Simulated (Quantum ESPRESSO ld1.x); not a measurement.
Q: The polonium ion Po45+, configuration [Kr] 4d3. All-electron calculation, Dirac Kohn-Sham, BLYP, spin-unpolarised, spherical densities, point nucleus; open shells are shared between the two j in proportion to 2j + 1. Program: ld1.x of Quantum ESPRESSO 7.5.

Spin-orbit splittings of the eigenvalues, e(l+1/2) - e(l-1/2), with zeta = 2 splitting/(2l+1) and mean radii in bohr:

| shell | occ. | splitting (eV) | zeta (eV) | <r> j=l-1/2 | <r> j=l+1/2 |
|---|---|---|---|---|---|
| 2p | 6 | 2459 | 1640 | 0.05288 | 0.06204 |
| 3p | 6 | 567.2 | 378.1 | 0.1569 | 0.1727 |
| 3d | 10 | 120.6 | 48.24 | 0.1496 | 0.1543 |
| 4p | 6 | ? | ? | 0.3337 | 0.3576 |
| 4d | 3 | 38.08 | 15.23 | 0.3451 | 0.3518 |
| 5p | 0 | 76.01 | 50.68 | 0.5883 | 0.6212 |

Estimate the 4p splitting.

A: 180.9 eV (zeta = 120.6 eV).

Cost: the calculation behind this needed 1.1 s of wall time on one thread (processor not recorded).
